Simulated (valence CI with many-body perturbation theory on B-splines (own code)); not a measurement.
## E1 line list for Lv¹⁰²⁺

Calculated by relativistic CI+MBPT: four valence electrons over a frozen Dirac-Fock core [Ne], a basis of 11 s, 11 p, 10 d, 8 f, 5 g, 2 h functions for each j, with the one-electron correlation potential Σ1 (screened to all orders), the two-electron term Σ2, the three-electron term Σ3, Breit, model QED; selected single and double excitations, second order for the rest, scaled by the run's own slope (own B-spline code, finite nucleus).

The last digits are not significant, and no measured levels were compared; by estimate large intervals hold to a few tenths of a per cent, small ones and those within an open d or f shell to about a per cent. Among the levels kept, up to 1100 cm⁻¹ of a level comes from second order outside the variational space, and about a tenth of that is noise between levels of different J, which matters for small intervals. The start configuration was taken from a lighter ion of the sequence.

Lines 51 to 100 of 556 in falling wavelength, among levels below 925.44 Ry, chosen from the strongest by gf and those to the six lowest levels. Wavelengths and rates use the calculated energies. Electric multipoles are in the length gauge, E1 and E2 with the static RPA response of the core. Weak lines are less certain than strong ones. Lines between different terms over intervals too small for the method are left out, as are lines whose strength nearly cancels. Where a level lies close to another of its J and parity, the split of strength between their lines is uncertain. The highest levels of a list are the least certain.

Levels are named by their leading jj configuration (3d3/2^4 stands for four electrons in 3d with j = 3/2), which in mixed levels can hold well under half, so a name can repeat and another be missing. Letters in brackets count levels of one name in rising energy.

```tsv
λ vac (nm)	Upper	Lower	A (s⁻¹)	S (a.u.)
1.199	(3s^2 3d5/2^2) J=2	(3s^2 3p3/2 3d5/2) J=1	2.29e+12	9.74e-03
1.199	(3s 3p1/2 3d5/2^2) J=3 [b]	(3s 3p1/2 3p3/2 3d5/2) J=2 [c]	2.32e+12	1.38e-02
1.198	(3s 3p3/2^2 3d5/2) J=1 [a]	(3s 3p3/2^3) J=2	2.44e+12	6.20e-03
1.197	(3s^2 3d5/2^2) J=4	(3s^2 3p3/2 3d5/2) J=3	6.12e+12	4.66e-02
1.196	(3s 3p1/2 3d3/2 3d5/2) J=4 [b]	(3s 3p1/2 3p3/2 3d3/2) J=3 [b]	2.29e+12	1.74e-02
1.196	(3p1/2^2 3d5/2^2) J=2	(3p1/2^2 3p3/2 3d5/2) J=1	1.58e+12	6.68e-03
1.195	(3p1/2^2 3d3/2 3d5/2) J=4	(3s 3p1/2 3d3/2^2) J=3	1.72e+12	1.30e-02
1.195	(3s 3p3/2^2 3d5/2) J=3 [a]	(3s 3p3/2^3) J=2	1.48e+12	8.75e-03
1.193	(3p1/2^2 3d5/2^2) J=4	(3p1/2^2 3p3/2 3d5/2) J=3	3.78e+12	2.85e-02
1.190	(3s 3p1/2 3d5/2^2) J=2 [b]	(3s 3p1/2 3p3/2 3d5/2) J=1 [c]	1.19e+12	4.94e-03
1.190	(3p1/2^2 3d3/2 3d5/2) J=3	(3s 3p1/2 3d3/2^2) J=2 [a]	1.40e+12	8.13e-03
1.189	(3s 3p1/2 3d5/2^2) J=4 [a]	(3s 3p1/2 3p3/2 3d5/2) J=3 [a]	4.96e+12	3.70e-02
1.188	(3s 3p1/2 3d3/2 3d5/2) J=1 [b]	(3s 3p1/2 3p3/2 3d3/2) J=1 [b]	2.22e+12	5.52e-03
1.187	(3s 3p1/2 3d3/2 3d5/2) J=2 [d]	(3s 3p1/2 3p3/2 3d3/2) J=1 [d]	2.09e+12	8.62e-03
1.186	(3s 3p1/2 3d5/2^2) J=2 [a]	(3s 3p1/2 3p3/2 3d5/2) J=1 [a]	1.30e+12	5.37e-03
1.185	(3s^2 3p3/2 3d5/2) J=2 [a]	(3s^2 3p3/2^2) J=2	1.45e+12	5.98e-03
1.185	(3s^2 3p3/2 3d5/2) J=2 [b]	(3s^2 3p3/2^2) J=2	1.38e+12	5.68e-03
1.185	(3s 3p1/2 3d5/2^2) J=5	(3s 3p1/2 3p3/2 3d5/2) J=4 [b]	3.27e+12	2.96e-02
1.184	(3s^2 3d3/2 3d5/2) J=3	(3s^2 3p3/2 3d3/2) J=2	3.86e+12	2.21e-02
1.183	(3s 3p1/2 3d3/2 3d5/2) J=3 [b]	(3s 3p1/2 3p3/2 3d3/2) J=2 [b]	1.92e+12	1.10e-02
1.183	(3p1/2^2 3p3/2 3d5/2) J=4	(3s 3p1/2 3p3/2 3d3/2) J=3 [a]	6.75e+11	4.96e-03
1.180	(3s 3p3/2^2 3d5/2) J=1 [b]	(3s 3p3/2^3) J=1	4.97e+12	1.21e-02
1.180	(3p1/2^2 3p3/2 3d5/2) J=2	(3p1/2^2 3p3/2^2) J=2	1.98e+12	8.01e-03
1.179	(3s 3p1/2 3d3/2 3d5/2) J=3 [d]	(3s 3p1/2 3p3/2 3d3/2) J=2 [d]	2.57e+12	1.45e-02
1.177	(3s^2 3p1/2 3d5/2) J=2	(3s^2 3p1/2 3p3/2) J=2	5.11e+11	2.06e-03
1.176	(3s 3p1/2 3p3/2 3d5/2) J=3 [b]	(3s 3p1/2 3p3/2^2) J=3	3.03e+12	1.70e-02
1.175	(3s^2 3d5/2^2) J=2	(3s^2 3p3/2 3d5/2) J=3	1.14e+12	4.56e-03
1.174	(3s 3p1/2 3p3/2 3d5/2) J=2 [a]	(3s 3p1/2 3p3/2^2) J=2 [a]	2.78e+12	1.11e-02
1.174	(3s 3p1/2^2 3d5/2) J=2	(3s 3p1/2^2 3p3/2) J=1	2.90e+12	1.16e-02
1.173	(3s 3p1/2 3d3/2 3d5/2) J=3 [c]	(3s 3p1/2 3p3/2 3d3/2) J=2 [c]	4.00e+12	2.23e-02
1.172	(3p1/2^2 3d3/2 3d5/2) J=2	(3p1/2^2 3p3/2 3d3/2) J=1	2.13e+12	8.47e-03
1.171	(3s^2 3p1/2 3d5/2) J=3	(3s^2 3p1/2 3p3/2) J=2	4.01e+12	2.22e-02
1.170	(3s 3p1/2 3d5/2^2) J=4 [b]	(3s 3p1/2 3p3/2 3d5/2) J=4 [c]	1.72e+12	1.23e-02
1.169	(3s 3p1/2 3d3/2 3d5/2) J=2 [b]	(3s 3p1/2 3p3/2 3d3/2) J=2 [b]	2.08e+12	8.21e-03
1.169	(3s 3p1/2 3d5/2^2) J=1 [b]	(3s 3p1/2 3p3/2 3d5/2) J=2 [d]	2.77e+12	6.55e-03
1.168	(3s 3p1/2 3d5/2^2) J=4 [b]	(3s 3p1/2 3p3/2 3d5/2) J=3 [c]	7.18e+11	5.08e-03
1.167	(3s 3p1/2 3p3/2 3d5/2) J=2 [d]	(3s 3p1/2 3p3/2^2) J=1 [b]	4.96e+12	1.95e-02
1.167	(3s^2 3p3/2 3d5/2) J=1	(3s^2 3p3/2^2) J=0	4.29e+12	1.01e-02
1.166	(3s^2 3d3/2 3d5/2) J=2	(3s^2 3p3/2 3d3/2) J=2	1.63e+12	6.38e-03
1.166	(3s 3p1/2 3d3/2 3d5/2) J=2 [a]	(3s 3p1/2 3p3/2 3d3/2) J=1 [a]	1.91e+12	7.49e-03
1.166	(3s^2 3d3/2 3d5/2) J=2	(3s^2 3p3/2 3d3/2) J=1	2.91e+12	1.14e-02
1.166	(3p1/2^2 3p3/2 3d5/2) J=1	(3p1/2^2 3p3/2^2) J=0	3.20e+12	7.52e-03
1.165	(3s 3p1/2 3p3/2 3d5/2) J=4 [b]	(3s 3p1/2 3p3/2^2) J=3	2.93e+12	2.06e-02
1.165	(3s 3p1/2 3d5/2^2) J=3 [b]	(3s 3p1/2 3p3/2 3d5/2) J=3 [c]	1.25e+12	6.81e-03
1.165	(3s 3p3/2^2 3d5/2) J=2 [a]	(3s 3p3/2^3) J=2	5.53e+12	2.16e-02
1.163	(3s 3p3/2^2 3d5/2) J=3 [b]	(3s 3p3/2^3) J=2	1.24e+12	6.74e-03
1.163	(3s 3p1/2 3d5/2^2) J=3 [a]	(3s 3p1/2 3p3/2 3d5/2) J=2 [b]	1.10e+12	5.98e-03
1.163	(3s^2 3p1/2 3d5/2) J=2	(3s^2 3p1/2 3p3/2) J=1	4.06e+12	1.58e-02
1.162	(3s 3p1/2 3p3/2 3d5/2) J=2 [c]	(3s 3p1/2 3p3/2^2) J=1 [a]	4.24e+12	1.64e-02
1.162	(3s 3p1/2^2 3d5/2) J=3	(3s 3p1/2^2 3p3/2) J=2	3.87e+12	2.09e-02
```

The calculation behind this took 2.2 min on one thread of Arm Neoverse V1. The host was shared, so the time is rough.
